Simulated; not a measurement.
Results of a calculation; reference values are marked as such.
All-electron atom: Rn32+ in [Kr] 4d10 4f8 (the NIST ground configuration). Code: a radial shooting solver on a logarithmic mesh with Libxc functionals. Model: non-relativistic Kohn-Sham, LB94 model potential, spin-polarised, spherical densities, point nucleus; open shells are filled with parallel spins first (spin-orbit coupling, left out, can overturn this in heavy ions); relativity is left out, which matters for an element this heavy.

Radial electron density D(r) = 4 pi r^2 rho(r):

| r (bohr) | D(r) (e/bohr) | spin D(r) |
|---|---|---|
| 0.002218 | 19.33 | -0.0000502 |
| 0.002501 | 23.41 | -0.0000607 |
| 0.00282 | 28.17 | -0.0000729 |
| 0.003179 | 33.68 | -0.0000869 |
| 0.003613 | 40.38 | -0.000104 |
| 0.004074 | 47.45 | -0.000122 |
| 0.004593 | 55.20 | -0.000141 |
| 0.005179 | 63.51 | -0.000161 |
| 0.005839 | 72.17 | -0.000182 |
| 0.006584 | 80.89 | -0.000202 |
| 0.007483 | 89.82 | -0.000222 |
| 0.008437 | 97.39 | -0.000238 |
| 0.009513 | 103.7 | -0.000251 |
| 0.01073 | 108.3 | -0.000261 |
| 0.01209 | 110.8 | -0.000267 |
| 0.01374 | 111.2 | -0.000273 |
| 0.0155 | 109.7 | -0.000281 |
| 0.01747 | 107.0 | -0.000294 |
| 0.0197 | 104.2 | -0.000313 |
| 0.02221 | 102.7 | -0.000325 |
| 0.02504 | 103.7 | -0.000286 |
| 0.02846 | 108.9 | -0.0000600 |
| 0.03209 | 117.6 | 0.000606 |
| 0.03618 | 129.2 | 0.00230 |
| 0.0408 | 141.5 | 0.00623 |
| 0.046 | 151.8 | 0.0148 |
| 0.05186 | 157.4 | 0.0325 |
| 0.05895 | 156.4 | 0.0714 |
| 0.06646 | 149.8 | 0.143 |
| 0.07494 | 140.9 | 0.276 |
| 0.08449 | 134.0 | 0.516 |
| 0.09526 | 132.7 | 0.927 |
| 0.1083 | 137.9 | 1.66 |
| 0.1221 | 145.1 | 2.73 |
| 0.1376 | 148.0 | 4.30 |
| 0.1552 | 141.5 | 6.43 |
| 0.175 | 125.1 | 9.10 |
| 0.1973 | 104.5 | 12.1 |
| 0.2242 | 87.47 | 15.3 |
| 0.2528 | 82.08 | 17.7 |
| 0.285 | 85.58 | 19.0 |
| 0.3214 | 90.55 | 18.7 |
| 0.3624 | 88.87 | 16.9 |
| 0.4086 | 77.01 | 13.8 |
| 0.4643 | 56.19 | 9.89 |
| 0.5236 | 35.41 | 6.40 |
| 0.5903 | 18.79 | 3.62 |
| 0.6656 | 8.279 | 1.76 |
| 0.7504 | 2.985 | 0.717 |
| 0.8461 | 0.8656 | 0.240 |
| 0.9616 | 0.1779 | 0.0584 |
| 1.084 | 0.03087 | 0.0119 |
| 1.222 | 0.004026 | 0.00179 |

D(r) has 4 maxima, at r = 0.0132, 0.0544, 0.135, 0.334 bohr, and minima at 0.0226, 0.0915, 0.253 bohr, inside which lie 1.92, 11.49, 30.70 electrons.

The calculation behind this took 0.2 s of wall time on one thread (processor not recorded).
